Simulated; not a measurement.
# 1,2-elimination

Start structure (CH6ClNSi, closed shell), relaxed at PBE0-D4/def2-TZVP:

```xyz
10
angstrom
Si -0.1453 0.0568 0.6208
N 1.4288 0.6773 0.4062
C -0.7109 -0.7829 -0.9316
H -0.0440 -1.6111 -1.1818
H -0.1132 -0.8295 1.8062
Cl -1.5664 1.5082 1.0746
H 1.9443 1.0180 1.2023
H 1.6513 1.2129 -0.4182
H -0.7204 -0.0794 -1.7681
H -1.7242 -1.1702 -0.8105
```

The step: CH₆ClNSi ([CH3][SiH]([NH2])[Cl]) → CH₃ClSi ([CH2][SiH][Cl]) + NH₃ (still joined by a long Si–N bond); bonds formed: N2–H4; bonds broken: C3–H4; bonds weakened to dative contacts: Si1–N2. Program: an electronic-structure code. Basis: def2-TZVPP and def2-QZVPP. Cores are frozen in the correlated methods. Extrapolation: Hartree–Fock as exp(−7.88 √X), correlation as X^−2.97. Energies below are by CCSD(T) at an estimated basis limit (MP2 extrapolated from triple and quadruple zeta, plus CCSD(T) − MP2 in triple zeta).

Q: What are the electronic barrier and the energy of the step, from the start structure to the end structure? (An estimate is asked for; the value comes from the calculation.)

A: The calculation gives: Barrier 69.49 kcal/mol; step energy 57.16 kcal/mol (uphill); reverse barrier, their difference, 12.33 kcal/mol. Barrier and step energy count from the start structure, the reverse barrier from the end structure.

The saddle point: One imaginary mode of 1273i cm⁻¹.
| pair | start (Å) | saddle (Å) | end (Å) |
| --- | --- | --- | --- |
| N2–H4 | 3.15 | 1.20 | 1.02 |
| Si1–N2 | 1.71 | 1.88 | 2.00 |
| C3–H4 | 1.09 | 1.68 | 3.22 |

Zero-point energy (harmonic, PBE0-D4): ZPE is 46.23 kcal/mol at the start and 43.10 kcal/mol at the saddle, so the barrier goes from 69.49 to 66.37 kcal/mol.

First-order rate constant out of the start structure at 898 K by transition-state theory, with harmonic vibrational free energies alone and no tunnelling: ΔA‡ = 68.37 kcal/mol, so k = (kB T/h) exp(−ΔA‡/kB T) ≈ 10^-3 s⁻¹ (an order of magnitude at best: rotation, the number of equivalent paths and anharmonicity are left out).

The T1 diagnostic stays at or below 0.012.

Labels in which every atom is bracketed show which atoms are joined, not bond orders.

For scale, one of the runs: CCSD(T)/def2-TZVPP, 230 basis functions, launched by `dft run in.yaml --threads 4 --pin off --events-out ev --progress --plain --max-ram 9574MiB`. Hardware: 4 CPU threads of an Arm Neoverse V2, shared host. Wall time 53 s; peak host memory 3.8 GiB.
